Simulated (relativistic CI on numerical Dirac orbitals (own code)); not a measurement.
# Fm²⁺ (5f12) in a crystal field

Calculated by Dirac-Coulomb-Breit CI, separate exchange-only KLI orbitals for each configuration, model QED, valence Slater integrals scaled by 0.75, one configuration in a parametric crystal field (own radial code).

Field parameters in Wybourne normalisation; cubic f-shell fields have B⁴₄ = √(5/14) B⁴₀ and B⁶₄ = −√(7/2) B⁶₀. The field is a parameter set, without covalency.

S is read from ⟨S²⟩ = S(S + 1).

Powder χT (cm³ K mol⁻¹) by Van Vleck's formula, with temperature-independent terms:

| Field | 2 K | 5 K | 10 K | 20 K | 50 K | 100 K | 200 K | 300 K |
| --- | --- | --- | --- | --- | --- | --- | --- | --- |
| C2v, B20 = 990, B22 = -330, B40 = 960, B42 = 650, B44 = -650, B60 = -150, B62 = 10, B64 = -220, B66 = -860 cm⁻¹ | 5.61 | 5.71 | 5.77 | 5.87 | 6.14 | 6.43 | 6.7 | 6.85 |
| C2v, B20 = -110, B22 = 180, B40 = 510, B42 = 230, B44 = -990, B60 = -790, B62 = -510, B64 = -20, B66 = -920 cm⁻¹ | 0.76 | 1.87 | 3.19 | 4.24 | 5.14 | 5.82 | 6.48 | 6.76 |
| D3h, B20 = 780, B40 = -300, B60 = -1260, B66 = 1110 cm⁻¹ | 0.339 | 0.847 | 1.69 | 3.19 | 5.06 | 5.9 | 6.52 | 6.77 |
| D4h, B20 = 1460, B40 = 240, B44 = -1960, B60 = -860, B64 = 360 cm⁻¹ | 0.248 | 0.62 | 1.24 | 2.45 | 4.65 | 5.69 | 6.26 | 6.52 |
| D4h, B20 = 1620, B40 = 3260, B44 = 810, B60 = 480, B64 = 510 cm⁻¹ | 1.78 | 3.04 | 4.09 | 4.93 | 5.7 | 6.1 | 6.49 | 6.69 |
| Oh, B40 = 2170, B60 = 540 cm⁻¹ | 0.136 | 0.339 | 0.678 | 1.36 | 3.29 | 5.24 | 6.32 | 6.63 |

(1) For D3h, B20 = 780, B40 = -300, B60 = -1260, B66 = 1110 cm⁻¹: what effective moment follows at 300 K?

Answers

(1) μ_eff = √(8χT) = 7.36 μB. The LS value g√(J(J + 1)) of the free ion's 3H_6 level is 7.56 μB.
